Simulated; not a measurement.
Molecule: C$_{2}$H$_{3}$F$_{2}$, charge 0, multiplicity 2. It need not be the lowest isomer of its formula. SMILES: [CH2]C(F)F
Structure (B3LYP-D3(BJ)/def2-TZVP minimum search):
```xyz
7

C      1.3722     0.0569     0.2737
C     -0.0995    -0.0259     0.3238
F     -0.6671     1.0911    -0.2380
F     -0.5476    -1.1179    -0.3777
H      1.8531     1.0183     0.3687
H      1.9543    -0.8515     0.2505
H     -0.5116    -0.1122     1.3373
```
Charge 0, spin multiplicity 2.

Property: atomisation energy (electronic, to ground-state atoms), in eV. Cores are frozen in the correlated levels unless marked. UHF or UKS for open shells. Spin-orbit coupling is left out. Non-relativistic. The coupled-cluster limit lacks core correlation, which all-electron functionals hold. Basis-set limits of correlation are two-point, X^-3; Hartree-Fock from the larger set (for Q and 5 zeta extrapolated as (X+1)exp(-9√X)).

| level | program | atomisation energy (eV) | minus last row |
|---|---|---|---|
| BLYP-D3(BJ)/def2-TZVPD | unnamed code + dftd3 | 27.27 | 0.17 |
| revPBE/def2-TZVPD | unnamed code | 26.94 | -0.16 |
| r2SCAN-D4/def2-TZVPD | unnamed code + dftd4 | 27.46 | 0.36 |
| MP2/aug-cc-pVTZ | unnamed code | 27.31 | 0.21 |
| SCS-MP2/aug-cc-pVDZ | unnamed code | 25.65 | -1.45 |
| CCSD/CBS(cc-pVTZ,cc-pVQZ) | unnamed code | 26.63 | -0.47 |
| CCSD(T)/CBS(cc-pVQZ,cc-pV5Z) | unnamed code | 27.10 | 0.00 |
